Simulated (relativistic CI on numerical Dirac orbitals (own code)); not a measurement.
# At⁶⁹⁺: computed level list

Calculated at this level of theory: Dirac-Coulomb-Breit CI, orbitals from a KLI potential per configuration, model QED (radiative potential, 1s self-energy scaled to tabulated hydrogen-like ionisation energies), unscaled Slater integrals (own radial code, finite nucleus).

Configurations in the expansion (outside the closed core [Ne]): 3s2 3p4, 3s2 3p3 3d, 3s 3p5, 3p6, 3s 3p4 3d, 3s 3p3 3d2, 3p5 3d, 3s2 3p2 3d 4p, 3s2 3p3 4s, 3s 3p3 3d 4s, 3p5 4s, 3s2 3p3 4p, 3s2 3p2 3d2, 3s2 3p 3d3, 3s 3p2 3d3, 3s2 3p 3d2 4s, 3s2 3p 3d2 4p, 3p4 3d2, 3p3 3d3, 3p3 3d2 4s, 3p3 3d2 4p. Double excitations out of closed p, d and f shells are left out; levels of such configurations are missing from the list, as are those of other unlisted configurations, and high levels can miss mixing partners.

The lowest level is 3s2 3p4 3P_2, with 68 % of that term; Hund's rules for 3s2 3p4 give 3P with J = 2, in agreement.

```
No.    Configuration  Term  J   E (eV)    %  Lifetime (s)       jj configuration (%)
  1          3s2 3p4    3P  2     0.00   68                            3p3/2^2 (100)
  2          3s2 3p4    1S  0    23.93   65      5.06e-02               3p3/2^2 (99)
  3      3p3(2P°) 3d   3D°  2   280.80   32      7.36e-11           3p3/2 3d3/2 (99)
  4      3p3(2P°) 3d   3D°  1   291.57   35      3.28e-11           3p3/2 3d3/2 (99)
  5      3p3(2P°) 3d   3P°  0   291.77   64      1.96e-01          3p3/2 3d3/2 (100)
  6      3p3(2P°) 3d   3F°  3   291.83   27      2.51e-10           3p3/2 3d3/2 (99)
  7      3p3(2P°) 3d   3F°  4   437.96   51      5.43e-08          3p3/2 3d5/2 (100)
  8      3p3(2D°) 3d   3D°  2   447.70   34      2.94e-12           3p3/2 3d5/2 (99)
  9      3p3(2P°) 3d   3D°  3   469.45   45      9.57e-13           3p3/2 3d5/2 (98)
 10      3p3(4S°) 3d   3D°  1   483.64   33      1.49e-12           3p3/2 3d5/2 (99)
 11  3p2(1S) 3d2(3F)    3F  2   574.35   41      2.34e-11       3p1/2^2 3d3/2^2 (99)
 12  3p2(3P) 3d2(1S)    3P  0   605.44   59      1.68e-11       3p1/2^2 3d3/2^2 (99)
 13          3s2 3p4    3P  1   685.96   99      2.56e-10         3p1/2 3p3/2^3 (99)
 14          3s2 3p4    1D  2   697.04   67      2.43e-10         3p1/2 3p3/2^3 (99)
 15  3p2(1S) 3d2(3F)    3F  3   738.20   33      1.79e-12   3p1/2^2 3d3/2 3d5/2 (99)
 16  3p2(1S) 3d2(3P)    3P  2   751.47   23      1.60e-12   3p1/2^2 3d3/2 3d5/2 (99)
 17  3p2(1S) 3d2(1G)    1G  4   757.18   26      1.49e-12   3p1/2^2 3d3/2 3d5/2 (99)
 18  3p2(1S) 3d2(3P)    3P  1   758.02   38      1.51e-12   3p1/2^2 3d3/2 3d5/2 (99)
 19  3p2(1S) 3d2(3F)    3F  4   912.66   31      9.19e-13       3p1/2^2 3d5/2^2 (98)
 20           3s 3p5   3P°  2   916.23   85      3.79e-13            3s 3p3/2^3 (85)
 21  3p2(1S) 3d2(3P)    3P  2   924.27   22      7.99e-13       3p1/2^2 3d5/2^2 (99)
 22           3s 3p5   1P°  1   937.81   31      4.48e-13   3p1/2 3p3/2^2 3d3/2 (49)
 23      3p3(2D°) 3d   3F°  2   954.59   44      8.07e-11   3p1/2 3p3/2^2 3d3/2 (98)
 24  3p2(3P) 3d2(1S)    3P  0   956.14   62      7.10e-13       3p1/2^2 3d5/2^2 (98)
 25      3p3(4S°) 3d   5D°  0   956.49   54      3.93e-11   3p1/2 3p3/2^2 3d3/2 (99)
 26      3p3(2D°) 3d   3D°  1   959.89   41      6.73e-13   3p1/2 3p3/2^2 3d3/2 (80)
 27      3p3(2D°) 3d   3G°  3   964.11   36      6.51e-12   3p1/2 3p3/2^2 3d3/2 (99)
 28      3p3(2D°) 3d   3G°  4   972.87   50      1.60e-09  3p1/2 3p3/2^2 3d3/2 (100)
 29      3p3(2P°) 3d   3F°  2   989.96   68      1.48e-12   3p1/2 3p3/2^2 3d3/2 (98)
 30      3p3(2D°) 3d   3D°  3  1006.83   36      1.15e-13   3p1/2 3p3/2^2 3d3/2 (98)
 31      3p3(2D°) 3d   3D°  2  1017.36   33      7.52e-14   3p1/2 3p3/2^2 3d3/2 (89)
 32      3p3(2D°) 3d   3S°  1  1025.57   31      7.27e-14   3p1/2 3p3/2^2 3d3/2 (87)
 33      3p3(2P°) 3d   3D°  1  1040.64   35      5.40e-14   3p1/2 3p3/2^2 3d3/2 (80)
 34      3p3(4S°) 3d   5D°  4  1106.90   53      3.58e-10   3p1/2 3p3/2^2 3d5/2 (99)
 35      3p3(2D°) 3d   3D°  3  1106.95   53      8.26e-11   3p1/2 3p3/2^2 3d5/2 (99)
 36      3p3(2D°) 3d   3F°  4  1121.93   71      6.32e-10   3p1/2 3p3/2^2 3d5/2 (99)
 37      3p3(2D°) 3d   3G°  5  1125.40  100      7.23e-10  3p1/2 3p3/2^2 3d5/2 (100)
 38      3p3(4S°) 3d   3D°  1  1127.22   48      3.97e-12   3p1/2 3p3/2^2 3d5/2 (98)
 39      3p3(2D°) 3d   1S°  0  1129.90   55      4.56e-12   3p1/2 3p3/2^2 3d5/2 (99)
 40      3p3(2P°) 3d   3D°  2  1148.21   45      2.29e-11   3p1/2 3p3/2^2 3d5/2 (99)
 41      3p3(2P°) 3d   1F°  3  1156.30   36      2.46e-10   3p1/2 3p3/2^2 3d5/2 (99)
 42      3p3(4S°) 3d   3D°  2  1160.41   47      9.36e-13   3p1/2 3p3/2^2 3d5/2 (98)
 43      3p3(2D°) 3d   3S°  1  1163.64   39      6.92e-13   3p1/2 3p3/2^2 3d5/2 (97)
 44      3p3(2D°) 3d   1F°  3  1170.43   46      7.62e-13   3p1/2 3p3/2^2 3d5/2 (97)
 45      3p3(2D°) 3d   3P°  2  1173.25   45      5.89e-13   3p1/2 3p3/2^2 3d5/2 (96)
```

Energies count from the lowest computed level; ° marks odd parity; lifetimes are radiative, by E1, M1, E2, M2, E3 decay to levels of this space only. Percentages are summed over parent terms; the parents shown are those of the largest component, closed shells are left out there. Filled j subshells are mostly left out of the jj labels.

The mean weight of the leading LS term, summed over parents, in these 45 levels is 47 %, and that of the leading jj configuration (from the same eigenvectors) 96 %, so jj coupling describes them better and the LS labels are nominal.

At this charge energies of transitions that change n are usually good to better than 1 %, and those within a shell (Δn = 0) to a few per cent.

LS names give the leading component of a level, which can be under half, so a name can repeat, a term be missing and a line seem to break the LS rules.

Time and hardware: the calculation behind this needed 1.5 s of wall time on one thread of Intel Xeon 6975P-C (Granite Rapids). The host was shared with other jobs, which can slow a run.
